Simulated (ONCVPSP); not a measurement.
**Building the ONCV potential for praseodymium (PBE, fully relativistic).**

ONCVPSP 4.0.1 input, shortened (lines: element, Z, core and valence counts, functional; n l f; lmax; l rc ep ncon nbas qcut; lloc lpopt rc5 dvloc0; l nproj debl; icmod fcfact rcfact), PBE, fully relativistic:

```
  Pr 59.00    9    4        4      upf
    1    0    2.00
    2    0    2.00
    2    1    6.00
    3    0    2.00
    3    1    6.00
    3    2   10.00
    4    0    2.00
    4    1    6.00
    4    2   10.00
    4    3    3.00
    5    0    2.00
    5    1    6.00
    6    0    1.50
    3
    0    2.50    0.00    4    7    4.60
    1    2.50    0.00    4    9    6.80
    2    1.95    0.02    4    7    4.50
    3    1.70    0.00    3    7   11.30
    4    5    1.30    3.00
    0    2    1.60
    1    2    4.00
    2    2    2.90
    3    2    1.60
    3    3.50    1.15
```

Open shells are filled in proportion to 2j + 1.

In the d channel the program set the typed energies aside and used 0.050, 2.950 Ha (j = l + 1/2; the other j can differ).

All-electron outer shells of the reference configuration (PBE, scalar-relativistic, ld1.x):

```json
{"shell": "5s", "level (eV)": "-41.81", "outermost node (bohr)": "0.74", "outermost maximum (bohr)": "1.35"}
{"shell": "5p", "level (eV)": "-24.26", "outermost node (bohr)": "0.79", "outermost maximum (bohr)": "1.53"}
{"shell": "6s", "level (eV)": "-5.70", "outermost node (bohr)": "1.81", "outermost maximum (bohr)": "3.75"}
{"shell": "4f", "level (eV)": "-4.00", "outermost node (bohr)": "–", "outermost maximum (bohr)": "0.69"}
```

Results:

```json
{"Cutoffs needed": "48 Ha and 54 Ha (the cutoffs (Ha) at which the residual kinetic energy of the hardest occupied pseudo-wave falls to 1 and 0.1 mHa per electron)", "Ghost test": "no bound ghost flagged; GHOST(+) flagged for s at 21.6 eV, p3/2 at 188.2 eV, p1/2 at 190.9 eV", "Configuration tests": "tests left out (the all-electron energies of this program are off by 10 to 40 meV for near-neutral 4f atoms)", "rms error of d²Exc/dni dnj": "11.09 mHa without and 7.26 mHa with the model core"}
```

Generation and tests took about 6.1 s on one core of a shared server CPU.
